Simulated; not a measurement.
# Nudged elastic band run: Cl2H2OSn

input.yaml

```yaml
crystal:
  periodic: [false, false, false]
  atoms:
    - { symbol: Sn, position_ang: [0.070905, -0.058974, 0.398012] }
    - { symbol: H, position_ang: [0.039093, -0.08814, 2.08789] }
    - { symbol: Cl, position_ang: [2.233761, 0.174822, -0.446044] }
    - { symbol: O, position_ang: [-1.007606, 1.450866, -0.218696] }
    - { symbol: H, position_ang: [-1.059737, 1.537756, -1.179813] }
    - { symbol: Cl, position_ang: [-0.784218, -2.014932, -0.54445] }
basis:
  gaussian: { orbitals: def2-SVP }
hamiltonian:
  xc: cam_b3lyp
  dispersion: d4
neb:
  order_check: false
  images: 7
  f_tol: 0.05
  max_iterations: 36
  spring: 0.1
  final_atoms:
    - { symbol: Sn, position_ang: [0.12380895, -1.04427873, 0.97753081] }
    - { symbol: H, position_ang: [0.09516025, 1.51900603, 0.1405281] }
    - { symbol: Cl, position_ang: [2.12954187, 0.07769598, 0.15522821] }
    - { symbol: O, position_ang: [-0.74133948, 1.09828793, 0.41704822] }
    - { symbol: H, position_ang: [-1.18693452, 0.8555353, -0.41711264] }
    - { symbol: Cl, position_ang: [-0.92803907, -1.50484852, -1.1763237] }
  initial_path:
    images:
      - { positions_ang: [[0.070905, -0.058974, 0.398012], [0.039093, -0.08814, 2.08789], [2.233761, 0.174822, -0.446044], [-1.007606, 1.450866, -0.218696], [-1.059737, 1.537756, -1.179813], [-0.784218, -2.014932, -0.54445]] }
      - { positions_ang: [[0.05282325, -0.044465, 0.29914087], [0.26202782, -0.06061737, 1.99182625], [2.30304305, 0.12902919, -0.15703488], [-0.98455269, 1.4866492, -0.33243709], [-1.26385244, 1.49507002, -1.10656654], [-0.87729099, -2.00426803, -0.59802962]] }
      - { positions_ang: [[0.0347415, -0.029956, 0.20026975], [0.48496263, -0.03309473, 1.89576251], [2.37232509, 0.08323638, 0.13197424], [-0.96149937, 1.52243239, -0.44617818], [-1.46796788, 1.45238403, -1.03332008], [-0.97036398, -1.99360406, -0.65160924]] }
      - { positions_ang: [[0.01665976, -0.015447, 0.10139862], [0.70789745, -0.0055721, 1.79969876], [2.44160714, 0.03744356, 0.42098336], [-0.93844606, 1.55821559, -0.55991927], [-1.67208331, 1.40969805, -0.96007361], [-1.06343697, -1.9829401, -0.70518887]] }
      - { positions_ang: [[-0.00142199, -0.000938, 0.0025275], [0.93083227, 0.02195053, 1.70363502], [2.51088918, -0.00834925, 0.70999249], [-0.91539274, 1.59399878, -0.67366036], [-1.87619875, 1.36701206, -0.88682715], [-1.15650996, -1.97227613, -0.75876849]] }
      - { positions_ang: [[0.02988574, -0.26177318, 0.24627832], [0.72191426, 0.39621441, 1.31285829], [2.41555235, 0.01316206, 0.57130142], [-0.87187942, 1.47007107, -0.40098322], [-1.70388269, 1.23914287, -0.76939853], [-1.09939224, -1.85541923, -0.86315729]] }
      - { positions_ang: [[0.06119348, -0.52260837, 0.49002915], [0.51299626, 0.77047828, 0.92208156], [2.32021553, 0.03467337, 0.43261035], [-0.82836611, 1.34614336, -0.12830607], [-1.53156663, 1.11127368, -0.6519699], [-1.04227452, -1.73856232, -0.96754609]] }
      - { positions_ang: [[0.09250121, -0.78344355, 0.73377998], [0.30407825, 1.14474216, 0.53130483], [2.2248787, 0.05618468, 0.29391928], [-0.78485279, 1.22221565, 0.14437108], [-1.35925057, 0.98340449, -0.53454127], [-0.9851568, -1.62170542, -1.07193489]] }
      - { positions_ang: [[0.12380895, -1.04427873, 0.97753081], [0.09516025, 1.51900603, 0.1405281], [2.12954187, 0.07769598, 0.15522821], [-0.74133948, 1.09828793, 0.41704822], [-1.18693452, 0.8555353, -0.41711264], [-0.92803907, -1.50484852, -1.1763237]] }
```

Command:

```bash
$ dft run input.yaml --threads 2 --pin off --max-ram 3072MiB --backend cpu --events-out ev --progress --plain --runs-dir out
```

Output, in part (warnings, iteration lines, the closing report on the highest movable image, with atoms numbered from 0):

```
NEB end point (image 0): max|allowed force component| = 1.485e-3 eV/Å (the criterion of neb.relax_end_points is 1.000e-2)
NEB end point (image 8): max|allowed force component| = 3.289e-3 eV/Å (the criterion of neb.relax_end_points is 1.000e-2)
NEB iter   1: max|band force component| = 1.470e1 eV/Å  barrier→ = 5.4602 eV  barrier← = 6.6866 eV  Δτ_max = 0.2000 Å  (249 SCF iters)
NEB iter   2: max|band force component| = 3.225e0 eV/Å  barrier→ = 3.9732 eV  barrier← = 5.1997 eV  Δτ_max = 0.2000 Å  (256 SCF iters)
NEB iter   3: max|band force component| = 2.615e0 eV/Å  barrier→ = 3.2048 eV  barrier← = 4.4313 eV  Δτ_max = 0.1955 Å  (228 SCF iters)
NEB iter   4: max|band force component| = 2.979e0 eV/Å  barrier→ = 2.8346 eV  barrier← = 4.0611 eV  Δτ_max = 0.2000 Å  (223 SCF iters)
NEB iter   5: max|band force component| = 1.891e0 eV/Å  barrier→ = 2.4705 eV  barrier← = 3.6970 eV  Δτ_max = 0.2000 Å  (213 SCF iters)
NEB iter   6: max|band force component| = 1.405e0 eV/Å  barrier→ = 2.2582 eV  barrier← = 3.4847 eV  Δτ_max = 0.2000 Å  (207 SCF iters)
NEB iter   7: max|band force component| = 1.163e0 eV/Å  barrier→ = 2.3331 eV  barrier← = 3.5596 eV  Δτ_max = 0.2000 Å  (209 SCF iters)
NEB iter   8: max|band force component| = 9.547e-1 eV/Å  barrier→ = 2.1624 eV  barrier← = 3.3889 eV  Δτ_max = 0.2000 Å  (211 SCF iters)
NEB iter   9: max|band force component| = 1.051e0 eV/Å  barrier→ = 1.7139 eV  barrier← = 2.9404 eV  Δτ_max = 0.1967 Å  (218 SCF iters)
NEB iter  10: max|band force component| = 5.190e-1 eV/Å  barrier→ = 1.5256 eV  barrier← = 2.7521 eV  Δτ_max = 0.2000 Å  (211 SCF iters)
NEB iter  11: max|band force component| = 6.631e-1 eV/Å  barrier→ = 0.9471 eV  barrier← = 2.1736 eV  Δτ_max = 0.1008 Å  (213 SCF iters)
NEB iter  12: max|band force component| = 7.312e-1 eV/Å  barrier→ = 1.1416 eV  barrier← = 2.3681 eV  Δτ_max = 0.0501 Å  (206 SCF iters)
NEB iter  13: max|band force component| = 1.106e0 eV/Å  barrier→ = 1.0374 eV  barrier← = 2.2639 eV  CI = image 5  Δτ_max = 0.1011 Å  (209 SCF iters)
NEB iter  14: max|band force component| = 1.214e0 eV/Å  barrier→ = 1.1676 eV  barrier← = 2.3941 eV  CI = image 5  Δτ_max = 0.0503 Å  (206 SCF iters)
NEB iter  15: max|band force component| = 1.253e0 eV/Å  barrier→ = 1.2011 eV  barrier← = 2.4276 eV  CI = image 5  Δτ_max = 0.0996 Å  (204 SCF iters)
NEB iter  16: max|band force component| = 1.329e0 eV/Å  barrier→ = 1.2761 eV  barrier← = 2.5026 eV  CI = image 5  Δτ_max = 0.1931 Å  (201 SCF iters)
NEB iter  17: max|band force component| = 1.580e0 eV/Å  barrier→ = 1.8763 eV  barrier← = 3.1028 eV  CI = image 5  Δτ_max = 0.1991 Å  (232 SCF iters)
NEB iter  18: max|band force component| = 1.917e0 eV/Å  barrier→ = 1.7791 eV  barrier← = 3.0056 eV  CI = image 5  Δτ_max = 0.2000 Å  (215 SCF iters)
NEB iter  19: max|band force component| = 8.934e-1 eV/Å  barrier→ = 1.9930 eV  barrier← = 3.2195 eV  CI = image 5  Δτ_max = 0.0923 Å  (212 SCF iters)
NEB iter  20: max|band force component| = 2.557e-1 eV/Å  barrier→ = 1.9550 eV  barrier← = 3.1815 eV  CI = image 5  Δτ_max = 0.0618 Å  (207 SCF iters)
NEB iter  21: max|band force component| = 9.720e-2 eV/Å  barrier→ = 1.9506 eV  barrier← = 3.1771 eV  CI = image 5  Δτ_max = 0.0250 Å  (196 SCF iters)
NEB iter  22: max|band force component| = 6.010e-2 eV/Å  barrier→ = 1.9499 eV  barrier← = 3.1764 eV  CI = image 5  Δτ_max = 0.0140 Å  (190 SCF iters)
NEB iter  23: max|band force component| = 3.305e-2 eV/Å  barrier→ = 1.9498 eV  barrier← = 3.1763 eV  CI = image 5  Δτ_max = 0.0000 Å  (359 SCF iters)
Total energy: -32946.97476773 eV, -1210.7789904524 hartree
Atom 0 at     0.209288    -0.447094     0.462782 Å, force     0.000306     0.000462     0.004189 eV/Å
Atom 1 at    -0.461728     0.873274     1.429766 Å, force    -0.007265     0.000844    -0.005835 eV/Å
Atom 2 at     2.221911    -0.117942    -0.707913 Å, force     0.003615     0.000279    -0.002841 eV/Å
Atom 3 at    -1.023506     1.171794    -0.018480 Å, force     0.015069    -0.000495     0.001378 eV/Å
Atom 4 at    -0.761361     1.916596    -0.585635 Å, force    -0.008627    -0.000664     0.003314 eV/Å
Atom 5 at    -0.692407    -2.395229    -0.483621 Å, force    -0.003098    -0.000425    -0.000205 eV/Å
Dipole moment:     0.028837     0.367605     0.342897 e Å
```

The forces met the threshold. Neighbouring images differ by up to 2.8 eV, so the band resolves the path poorly. The order of the stationary point at the top wasn't checked. The orbitals stay closed-shell, which can raise the energy where a bond breaks towards radicals; this wasn't checked here.

Final band (atoms are numbered from 1 in the order of the input):

| image | path coordinate (Å) | energy (eV) | Sn1–H2 (Å) | H2–O4 (Å) |
| --- | --- | --- | --- | --- |
| 0 | 0.00 | 0.00 | 1.69 | 2.96 |
| 1 | 0.44 | 0.02 | 1.69 | 2.97 |
| 2 | 0.89 | 0.08 | 1.69 | 2.95 |
| 3 | 1.34 | 0.38 | 1.69 | 2.58 |
| 4 | 1.80 | 1.20 | 1.69 | 2.08 |
| 5 | 2.25 | 1.95 | 1.77 | 1.58 |
| 6 | 3.36 | -0.90 | 2.71 | 0.97 |
| 7 | 4.48 | -1.07 | 2.92 | 0.97 |
| 8 | 5.59 | -1.23 | 2.70 | 0.98 |

Time of the run: 8.1 min on 2 threads of Intel(R) Xeon(R) Platinum 8259CL CPU @ 2.50GHz (Skylake/Cascade Lake), with other jobs on the host, peak memory 0.26 GiB.
